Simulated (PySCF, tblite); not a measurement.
C₆H₈OSSi.
SMILES: `[SiH3]O/C=C\c1cccs1`

Jobs on this species (17 atoms, 82 electrons) with PySCF (density fitting) and tblite. Hardware of each: one thread, Arm Neoverse V1 (aarch64), on a shared host. Times come from a shared host and carry two figures at best.

| level and settings | work | basis functions | SCF cycles | wall time |
| --- | --- | --- | --- | --- |
| B3LYP/def2-SVPD | 10 singlets by full TDDFT, 4 Tamm–Dancoff triplets, polarisability, dynamic polarisability, ΔSCF ions, density and orbital grids written | 258 | ? | ? |
| B3LYP/def2-SVPD, IEF-PCM cyclohexane | 6 singlets by full TDDFT, polarisability | 258 | ? | ? |
| PBE0/pcSseg-1 | shieldings, ring-centre shieldings, charges and field gradients, density and orbital grids written | 207 | 14 | 62 s |
| PBE0-D3(BJ)/def2-SVP, grid level 1 | geometry optimisation from a GFN2-xTB start shaken at random | 174 | 75 | 3.2 min |
| PBE0/pcSseg-1, IEF-PCM dichloromethane | shieldings, ring-centre shieldings | 207 | 14 | 43 s |
| PBE0/pcSseg-1, IEF-PCM cyclohexane | shieldings, ring-centre shieldings, charges and field gradients | 207 | 14 | 50 s |
| GFN2-xTB | L-BFGS relaxation | – | – | – |
| GFN2-xTB | Hessian by finite differences | – | – | – |
| KT2/pcSseg-1 | shieldings, ring-centre shieldings | 207 | 18 | 55 s |

**Question.** Fill in the missing figures.

**Answer.** 
- B3LYP/def2-SVPD; 10 singlets by full TDDFT, 4 Tamm–Dancoff triplets, polarisability, dynamic polarisability, ΔSCF ions, density and orbital grids written: 3.0 min, 14 SCF cycles
- B3LYP/def2-SVPD, IEF-PCM cyclohexane; 6 singlets by full TDDFT, polarisability: 67 s, 14 SCF cycles
